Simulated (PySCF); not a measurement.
A species of formula C6H11NSi2 has this rotational fingerprint, computed with PBE0/pcSseg-1 in PySCF (dipole) on a GFN2-xTB geometry, gas phase:

```
Rotational constants : A = 1359, B = 799.3, C = 558.6 MHz
Dipole components    : |μa| = 1.21 D, |μb| = 3.65 D, |μc| = 0.76 D
Inertial defect      : -99.36 u·Å²
κ                    : -0.40
```

**Question.** Which structure is it? (One computed conformer of each.)
A. `[SiH3:1][SiH2:2][NH:3][c:4]1[cH:5][cH:6][cH:7][cH:8][cH:9]1` with Si1–Si2–N3–C4 62°, Si2–N3–C4–C5 4°
B. `[CH:1]#[C:2][CH2:3][CH2:4][CH2:5][SiH2:6][SiH2:7][C:8]#[N:9]` with C2–C3–C4–C5 66°, C3–C4–C5–Si6 -172°, C4–C5–Si6–Si7 62°, C5–Si6–Si7–C8 31°
C. `[NH2:1][Si@@H:2]([SiH3:3])[c:4]1[cH:5][cH:6][cH:7][cH:8][cH:9]1` with H–N1–Si2–Si3 53° and -169°, N1–Si2–C4–C5 -38°
D. `[cH:1]1[cH:2][cH:3][n:4]([CH:5]2[SiH2:6][CH2:7][SiH2:8]2)[cH:9]1` with C3–N4–C5–Si6 -54°

**Answer.** B. It is C#CCCC[SiH2][SiH2]C#N, an asymmetric top, point group C1. The candidates at the same level (rigid rotor, commonest isotopes):

```json
{"SMILES": "c1ccn(C2[SiH2]C[SiH2]2)c1", "A (MHz)": "2477", "B (MHz)": "761.7", "C (MHz)": "703.1", "μa (D)": "2.47", "μb (D)": "0.00", "μc (D)": "0.51", "Δ (u·Å²)": "-148.69", "point group": "Cs", "rotor": "near-prolate asymmetric top"}
{"SMILES": "[SiH3][SiH2]Nc1ccccc1", "A (MHz)": "2434", "B (MHz)": "623.5", "C (MHz)": "547.9", "μa (D)": "0.45", "μb (D)": "0.94", "μc (D)": "0.29", "Δ (u·Å²)": "-95.76", "point group": "C1", "rotor": "near-prolate asymmetric top"}
{"SMILES": "C#CCCC[SiH2][SiH2]C#N", "A (MHz)": "1359", "B (MHz)": "799.3", "C (MHz)": "558.6", "μa (D)": "1.21", "μb (D)": "3.65", "μc (D)": "0.76", "Δ (u·Å²)": "-99.36", "point group": "C1", "rotor": "asymmetric top"}
{"SMILES": "N[Si@@H]([SiH3])c1ccccc1", "A (MHz)": "2154", "B (MHz)": "655.4", "C (MHz)": "617.8", "μa (D)": "0.27", "μb (D)": "1.10", "μc (D)": "0.52", "Δ (u·Å²)": "-187.70", "point group": "C1", "rotor": "near-prolate asymmetric top"}
```

`c1ccn(C2[SiH2]C[SiH2]2)c1` has A 82 % too high; `N[Si@@H]([SiH3])c1ccccc1` has A 58 % too high; `[SiH3][SiH2]Nc1ccccc1` has A 79 % too high. No structure here is proved a minimum.

Time and hardware: 4 timed runs behind this (PBE0/pcSseg-1 NMR shielding; inputs of 20 atoms) needed 37 s to 3.8 min of wall time each, on one thread of Arm Neoverse N1 or Intel Xeon at 2.5 GHz (where recorded). Some hosts were shared, so the times are rough.
